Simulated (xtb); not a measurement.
A geometry relaxed with GFN2-xTB (xtb), charge 0, multiplicity 1:

```xyz
13

H     -1.3677    -1.8051    -0.4808
N      1.7949    -0.9083     0.3015
H     -1.7003     0.0698    -1.9135
Si     1.2000     0.6948     0.0901
H     -1.0051     1.6787     0.5798
H      1.3267     1.2476    -1.2708
H      2.7749    -1.0818     0.1501
C     -0.6344     0.6537     0.5748
Si    -1.7670    -0.3929    -0.5243
H      1.2533    -1.6754    -0.0627
H     -0.7150     0.2994     1.6024
H      1.9940     1.5135     1.0116
H     -3.1545    -0.2939    -0.0582
```

Write the SMILES of this molecule.

`N[SiH2]C[SiH3]`
